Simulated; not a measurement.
CH6Al2Si. The species carries charge 0 and has multiplicity 1. The bonds changed during the relaxation, so this is another structure than the one it started from. All single points use the PBE0-D4/def2-TZVP geometry.

```xyz
10

Al   -0.201   -1.110   -1.289
C    -0.676   -0.468    0.396
Al    1.360    0.099    0.366
Si   -0.546    1.392    0.652
H     1.303   -0.299   -1.399
H    -0.464   -2.134   -2.452
H    -1.328   -1.060    1.037
H     2.730   -0.472    0.905
H    -1.301    2.288   -0.268
H    -0.878    1.765    2.053
```

What is the dipole moment at r2SCAN/def2-TZVPP? (An estimate is asked.)

The calculation gave: 2.06 D, with components (-0.43, -1.42, -1.43) D in this frame, pointing from negative to positive charge.

And with PBE, B3LYP, ωB97M-V? (An estimate is asked.)

Computed: PBE 1.92 D, B3LYP 2.01 D, ωB97M-V 2.12 D.

Give the Mulliken charges with r2SCAN, ωB97M-V, B3LYP in def2-TZVPP. (Best estimate.)

The program gave:
```json
{"atom": "Al1", "r2SCAN": "0.45", "ωB97M-V": "0.37", "B3LYP": "0.37"}
{"atom": "C2", "r2SCAN": "-0.39", "ωB97M-V": "-0.39", "B3LYP": "-0.31"}
{"atom": "Al3", "r2SCAN": "0.29", "ωB97M-V": "0.20", "B3LYP": "0.25"}
{"atom": "Si4", "r2SCAN": "0.11", "ωB97M-V": "0.04", "B3LYP": "0.09"}
{"atom": "H5", "r2SCAN": "-0.14", "ωB97M-V": "-0.11", "B3LYP": "-0.15"}
{"atom": "H6", "r2SCAN": "-0.10", "ωB97M-V": "-0.06", "B3LYP": "-0.08"}
{"atom": "H7", "r2SCAN": "0.08", "ωB97M-V": "0.11", "B3LYP": "0.09"}
{"atom": "H8", "r2SCAN": "-0.14", "ωB97M-V": "-0.09", "B3LYP": "-0.11"}
{"atom": "H9", "r2SCAN": "-0.09", "ωB97M-V": "-0.04", "B3LYP": "-0.08"}
{"atom": "H10", "r2SCAN": "-0.08", "ωB97M-V": "-0.03", "B3LYP": "-0.07"}
```

B3LYP here is the variant with VWN-RPA as its local correlation; programs differ in this.

Wall-clock times of runs on this molecule (10 atoms): PBE0-D4/def2-TZVPP single point, 5.5 s; B97M-V/def2-TZVPP single point, 16 s; wB97M-V/def2-TZVPP single point, 21 s; PBE0-D4/def2-TZVP relaxation, 47 s; PBE0-D4/def2-TZVP vibrational analysis, 3.6 min. They ran on 2 threads of Arm Neoverse V1. The hosts were shared with other jobs. The program was a development build.
